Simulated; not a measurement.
A set of 12 reactions (group exchange), with CCSD(T)/CBS values in kJ/mol:

```tsv
reaction	ΔE
`C[AsH]C[SiH3]` + CH₄ → `CC[AsH]C` + SiH₄	52.0
`CO[SiH](F)S` + `NC[SiH3]` → `CO[SiH]([SiH3])S` + `NCF`	176.1
`OC[SiH2]S` + `S=COCS` → `SCO[SiH2]S` + `OCC=S`	-126.5
`[SiH3][GeH2][SH]` + `[SiH3][SiH2][GeH3]` → `[SiH3][GeH2][SiH2][SiH2][GeH3]` + H₂S	8.9
`CBCSC` + `C1[SiH2][SiH2]1` → `CBC1[SiH2][SiH2]1` + `CSC`	-49.6
`N[SiH2]C[SiH2]Cl` + `C#C` → `C#C[SiH2]N` + `C[SiH2]Cl`	-35.3
`N#CC(O)(F)[SiH3]` + `CO[SiH3]` → `CO[SiH2]C#N` + `OC(F)[SiH3]`	-78.2
`[OH][SnH2][O][SiH3]` + `O=CC=O` → `O=[CH][SnH2][OH]` + `O=CO[SiH3]`	45.1
`[F][Hf]([F])([Cl])[I]` + CH₄ → `[CH3][Hf]([F])([F])[Cl]` + HI	188.1
`O[Si](O)(F)O[SiH3]` + `NC(N)(F)F` → `N[Si](O)(O)F` + `NC(F)(F)O[SiH3]`	73.0
`C[O][Ge]([F])([F])[O]C` + `C=CC` → `C=C[CH2][Ge]([F])([O]C)[O]C` + H–F	50.8
`CBC[SeH]` + `[Cl][SnH2][Cl]` → `[Cl][SnH]([Cl])[SeH]` + `CBC`	-106.2
```

Isolated molecules relaxed with PBE0-D4/def2-TZVP; ΔE leaves out vibrations. CCSD(T)/CBS adds triple-zeta CCSD(T) − MP2 to the extrapolated MP2 energy (def2 sets, frozen cores). This one scheme is used for every species. Functionals use def2-TZVPP. B3LYP here is the variant with VWN-RPA as its local correlation; programs differ in this. def2 core potentials past Kr. For As, Ge, Hf, I, Se, Sn outer-core shells are correlated without core-valence functions, which leaves a few kJ/mol of doubt a bond. Scalar relativity is left out up to krypton. One conformer a species, not always the lowest. Close contacts that the SMILES don't draw, and that count in the energies: Se···B 2.35 Å in `CBC[SeH]`.

Task: Give the mean, mean absolute and largest difference (level minus CCSD(T)/CBS, kJ/mol) for: PBE-D4, r2SCAN-D4, B3LYP-D4, ωB97M-V, B2PLYP, PBE, B3LYP, MP2/def2-TZVPP, CCSD(T)/def2-TZVPP, HF/def2-QZVPP, SCS-MP2/def2-QZVPP, HF/CBS(def2), MP2/CBS(def2), CCSD/CBS(def2). (Estimate.)

Result: Computed: 
```
             level  mean  mean absolute  largest
            PBE-D4  -3.4           10.2    -34.2
         r2SCAN-D4   0.1            7.1    -20.0
          B3LYP-D4  -1.0            5.4    -14.8
           ωB97M-V   0.6            4.5    -12.2
            B2PLYP   1.8            5.5     18.1
               PBE  -2.3           11.7    -32.2
             B3LYP   0.7            9.2     23.2
    MP2/def2-TZVPP   2.6            4.1     11.2
CCSD(T)/def2-TZVPP   1.1            3.5     12.9
     HF/def2-QZVPP   6.1           14.5     45.5
SCS-MP2/def2-QZVPP   3.2            4.5      9.8
      HF/CBS(def2)   6.2           14.7     45.9
     MP2/CBS(def2)   1.5            4.0     12.2
    CCSD/CBS(def2)   0.4            2.5     -4.9
```

The largest T1 diagnostic in the set is 0.016, for `S=COCS` (customary mark 0.02).

CCSD(T)/CBS is a level of theory with its own doubt, and the functionals carry their triple-zeta basis error, so these figures describe this set and don't rank the functionals.

Wall-clock times of runs on species here (2 to 20 atoms): PBE-D4/def2-TZVPP single point (47 runs), 0.2 to 14 s each on 2 to 5 threads, plus one NVIDIA H100 GPU for 3 of the runs; r2SCAN-D4/def2-TZVPP single point (47 runs), 0.45 to 18 s each on 2 to 5 threads, plus one NVIDIA H100 GPU for 3 of the runs; MP2/def2-QZVPP single point (40 runs), 2.3 to 96 s each on 2 to 5 threads, plus one NVIDIA H100 GPU for 4 of the runs; PBE0-D4/def2-TZVP vibrational analysis (41 runs), 1.2 s to 10 min each on 2 to 4 threads, plus one NVIDIA H100 GPU for 2 of the runs. They ran on various AMD EPYC, Arm Neoverse and Intel Xeon processors (where recorded). Some hosts and some GPUs were shared with other jobs. The program was a development build.
